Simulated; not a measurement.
Results of a calculation; reference values are marked as such.
Neutral copernicium inside a hard spherical wall (all orbitals vanish at R), configuration held at [Rn] 5f14 6d10 7s2 and not refilled when levels cross. Level of theory: scalar-relativistic Kohn-Sham, PBE, spin-unpolarised, spherical densities, finite nucleus; Fermi nuclear charge, rms radius 6.07 fm (estimated from 0.836 A^(1/3) + 0.57 fm) (a radial shooting solver on a logarithmic mesh with Libxc functionals). Eigenvalues in eV, with the zero of energy where the potential of the charges vanishes at infinity; a dash marks a level that is unbound or too diffuse for the functional's potential to be trusted. A positive occupied level is held by the wall or, in an anion where self-interaction has pushed it up, behind a barrier. The pressure on the wall is -dE/dV.

\begin{tabular}{lrrrrrrrrr}
R (bohr) & E (hartree) & kinetic (hartree) & e(5f) & e(6p) & e(7s) & e(6d) & e(7p, empty) & e(7d, empty) & pressure (GPa) \\ \hline
free & -46909.0737 & 62071.089 & -72.549 & -61.140 & -9.266 & -8.090 & - & - & 0 \\
15 & -46909.0737 & 62071.089 & -72.549 & -61.140 & -9.266 & -8.090 & -0.836 & - & < 0.0001 \\
12 & -46909.0737 & 62071.089 & -72.549 & -61.140 & -9.266 & -8.090 & -0.803 & 2.239 & < 0.0001 \\
10 & -46909.0737 & 62071.090 & -72.547 & -61.138 & -9.264 & -8.088 & -0.714 & 3.096 & 0.000806 \\
7 & -46909.0710 & 62071.121 & -72.419 & -61.014 & -9.157 & -7.975 & 0.072 & 6.718 & 0.206 \\
3 & -46906.7872 & 62083.009 & -54.168 & -44.846 & 11.772 & 8.094 & 37.551 & 73.850 & 1160 \\
2 & -46888.1025 & 62162.741 & -2.714 & 1.002 & 110.78 & 66.468 & 178.34 & 255.17 & 31400 \\
1.5 & -46822.1252 & 62414.289 & 86.449 & 106.15 & 357.79 & 205.31 & 484.90 & 606.55 & 286000 \\
\end{tabular}

Run times: 8 timed runs behind this needed 0.16 to 0.22 s of wall time each (median 0.19 s), on one thread (processor not recorded).
